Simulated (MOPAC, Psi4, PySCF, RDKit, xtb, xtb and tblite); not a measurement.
Two geometries of SMILES O=Cc1ccc(-c2ccco2)cc1 (C11H8O2), relaxed at GFN2-xTB with one dihedral held; other torsions can differ between them too.

Structure A

```
21

O      4.7233     0.7218     1.0259
C      4.0533     0.3412     0.0983
C      2.5960     0.2062     0.1011
C      1.8636     0.5310     1.2461
C      0.4934     0.4086     1.2561
C     -0.1870    -0.0432     0.1191
C     -1.6277    -0.1665     0.1376
C     -2.5237    -0.5755    -0.8236
C     -3.8039    -0.4890    -0.2395
C     -3.6042    -0.0360     1.0303
O     -2.3024     0.1604     1.2663
C      0.5479    -0.3692    -1.0264
C      1.9191    -0.2457    -1.0336
H      4.5248     0.0555    -0.8645
H      2.3992     0.8788     2.1168
H     -0.0724     0.6597     2.1400
H     -2.3017    -0.8973    -1.8200
H     -4.7406    -0.7294    -0.6987
H     -4.2863     0.1774     1.8296
H      0.0343    -0.7189    -1.9079
H      2.4808    -0.4988    -1.9216
```

Structure B

```
21

O     -4.7381     0.7192     0.9842
C     -4.0608     0.3176     0.0730
C     -2.5977     0.2008     0.0886
C     -1.8821     0.5647     1.2303
C     -0.5072     0.4565     1.2540
C      0.1760    -0.0170     0.1364
C      1.6447    -0.1284     0.1571
C      2.6130     0.7676    -0.1918
C      3.8515     0.1169     0.0328
C      3.5424    -1.1211     0.4997
O      2.2105    -1.2803     0.5787
C     -0.5356    -0.3802    -1.0044
C     -1.9116    -0.2729    -1.0291
H     -4.5225    -0.0050    -0.8824
H     -2.4295     0.9285     2.0871
H      0.0482     0.7363     2.1367
H      2.4601     1.7613    -0.5601
H      4.8289     0.5209    -0.1326
H      4.1521    -1.9498     0.8000
H     -0.0011    -0.7474    -1.8680
H     -2.4630    -0.5564    -1.9142
```

Task: Which is lower in energy at the level B3LYP-D3(BJ)/def2-SVP // GFN2-xTB (Psi4 1.11), and by how much?

Result: A is lower, by 7.24 kcal/mol (dihedral C5–C6–C7–O11: 0° in A, 90° in B).

E(B) − E(A) in kcal/mol at the other levels, on the same two geometries: GFN2-xTB (xtb and tblite) 5.75; MMFF94 // GFN2-xTB (RDKit) 3.56; B3LYP/def2-SVP // GFN2-xTB (Psi4) 6.98; PBE/def2-SVP // GFN2-xTB (Psi4) 7.82; PBE-D3(BJ)/def2-SVP // GFN2-xTB (Psi4) 7.95; UFF // GFN2-xTB (RDKit) 6.96; AM1, restricted, heats of formation // GFN2-xTB (MOPAC) 2.95; PM7, restricted, heats of formation // GFN2-xTB (MOPAC) 1.96; GFN1-xTB // GFN2-xTB (xtb) 6.42; restricted B3LYP/6-31G*, spherical d, density fitting // GFN2-xTB (PySCF) 6.69; restricted B3LYP/3-21G, density fitting // GFN2-xTB (PySCF) 7.84; restricted MP2 (frozen core)/3-21G // GFN2-xTB (PySCF) 4.54.
